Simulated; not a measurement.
Problem. Bh+, configuration [Rn] 5f14 6d4 7s0.5 7p1.5 (fractional occupations, a model configuration). Method: scalar-relativistic Kohn-Sham, BLYP, spin-unpolarised, spherical densities, finite nucleus; Fermi nuclear charge, rms radius 5.97 fm (estimated from 0.836 A^(1/3) + 0.57 fm); computed with a radial shooting solver on a logarithmic mesh with Libxc functionals. Some entries of the table are withheld. Estimate them.

orbital,occ.,eigenvalue (eV),<r^2> (bohr^2)
1s,2,-169888.7,0.0001649
2s,2,-33832.00,0.002412
2p,6,-26226.00,0.002397
3s,2,-8952.787,0.01559
3p,6,-6908.163,0.01808
3d,10,-5541.260,0.01533
4s,2,-2492.635,0.06996
4p,6,-1829.561,0.08631
4d,10,-1308.811,0.09307
4f,14,-806.7808,0.08547
5s,2,-620.2735,(1)
5p,6,-402.7987,(2)
5d,10,-217.8631,0.4774
6s,2,-109.8274,1.232
6p,6,(3),1.964
5f,14,-48.4687,0.8114
7s,0.5,-16.7311,7.779
6d,4,-15.2619,4.622
7p,1.5,-8.2732,15.71

Solution. 
(1) 5s <r^2> (bohr^2): 0.2756
(2) 5p <r^2> (bohr^2): 0.3640
(3) 6p eigenvalue (eV): -55.8818

Timing: the run behind this took 0.25 s of wall time on one thread (processor not recorded).
